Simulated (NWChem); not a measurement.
GaNH$_{4}$OF$_{2}$; SMILES of its parts N.[F][Ga]([OH])[F]

```xyz
9

Ga    -0.0116     0.0597    -0.1845
F      0.4090    -1.4906    -0.9588
F      1.2870     1.2778    -0.2830
O     -1.7410     0.5906    -0.1071
H     -2.0562     0.9615    -0.9499
N      0.1478    -0.4888     1.8084
H      0.8800     0.0612     2.2780
H      0.3801    -1.4879     1.8905
H     -0.7533    -0.3143     2.2753
```
Atoms are numbered in this order, from 1.

Level: PBE-D3(BJ)/def2-SVP (NWChem), optimised geometry, unscaled harmonic frequencies. 

```
frequency (cm⁻¹)  IR intensity (km/mol)
----------------  ---------------------
82                                 10.7
103                                 9.9
129                                59.4
153                                 1.7
185                                17.8
192                                64.6
204                                64.6
400                                 9.6
611                                11.8
612                                 5.4
622                                 8.8
684                               100.4
695                               130.4
807                                76.5
1137                              180.0
1563                               24.8
1565                               25.0
3385                               18.8
3516                               63.4
3520                               62.0
3759                               43.3
```

```
Item                                                                                Value
-----------------------------------------------------------------------  ----------------
zero-point energy                                                           34.2 kcal/mol
thermal correction to the enthalpy at 298.15 K (with zero-point energy)     40.1 kcal/mol
heat capacity Cv                                                         26.4 cal/(mol K)
entropy at 298.15 K and 1 atm (symmetry number 1)                        90.2 cal/(mol K)
dipole moment                                                                      4.92 D
```

Rigid rotor and harmonic oscillator; modes under 100 cm⁻¹ make the entropy uncertain.
